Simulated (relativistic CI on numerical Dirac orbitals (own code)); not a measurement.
**Sensitivity of the levels of At⁷²⁺ to α and to the nuclear radius**

Computed by Dirac-Coulomb-Breit CI, separate exchange-only KLI orbitals for each configuration, derivatives by finite differences, unscaled Slater integrals, QED left out (own radial code, finite nucleus).

Configuration list (outside the closed core [Ne]): 3s²3p, 3s²3d, 3s3p², 3p³, 3s3p3d, 3p3d², 3s3d², 3p²3d. Levels of other configurations are missing.

With x = (α/α₀)² − 1 an excitation energy changes as ω = ω₀ + qx; K = 2q/ω₀ is the relative enhancement. Terms are leading LS components, so labels can repeat. The field-shift factor is F = δν/δ⟨r²⟩ for the transition from the lowest level.

Lowest level 3s²3p ²P°1/2.

| Level | ω₀ (cm⁻¹) | q (cm⁻¹) | F (GHz/fm²) |
| --- | --- | --- | --- |
| 3s3p² ⁴P1/2 | 1770669 | 603500 | -21900 |
| 3s²3p ²P°3/2 | 5735366 | 7.577e+06 | -2420 |
| 3s3p² ⁴P3/2 | 7196194 | 8.116e+06 | -23700 |
| 3s3p² ²D5/2 | 7378897 | 8.136e+06 | -23800 |
| 3s3p² ²D3/2 | 7550284 | 8.019e+06 | -18100 |
| 3s3p² ²P1/2 | 7679885 | 8.164e+06 | -24200 |
| 3s²3d ²D3/2 | 8042537 | 7.901e+06 | -8690 |
| 3s²3d ²D5/2 | 9170193 | 9.045e+06 | -2580 |
| 3s3p3d ⁴F°3/2 | 9208842 | 8.318e+06 | -27400 |
| 3p³ ²P°3/2 | 9367693 | 8.565e+06 | -37400 |
| 3s3p3d ⁴F°5/2 | 9414283 | 8.275e+06 | -24000 |
| 3s3p3d ⁴D°1/2 | 9683838 | 8.341e+06 | -23900 |
| 3s3p3d ⁴D°3/2 | 9785577 | 8.478e+06 | -28100 |
| 3s3p3d ⁴P°5/2 | 10663567 | 9.58e+06 | -23800 |
| 3s3p3d ⁴F°7/2 | 10814971 | 9.612e+06 | -23900 |
| 3s3p3d ²F°5/2 | 10912380 | 9.629e+06 | -24000 |
| 3s3p3d ²P°3/2 | 10952520 | 9.622e+06 | -24700 |
| 3p²3d ²D3/2 | 11373137 | 8.871e+06 | -45600 |
| 3p²3d ²D5/2 | 12785873 | 1.022e+07 | -45600 |
| 3s3p² ⁴P5/2 | 13040801 | 1.569e+07 | -26200 |
| 3s3p² ²S1/2 | 13410797 | 1.573e+07 | -26300 |
| 3s3p² ²P3/2 | 13481711 | 1.574e+07 | -26400 |
| 3p³ ²D°5/2 | 14917074 | 1.606e+07 | -37600 |

At this charge energies of transitions that change n are usually good to better than 1 %, and those within a shell (Δn = 0) to a few per cent.

(1) Which transition from the lowest level has the largest |K|?

Results:

(1) 3s²3p ²P°3/2 at 5735366 cm⁻¹, K = 2.64.
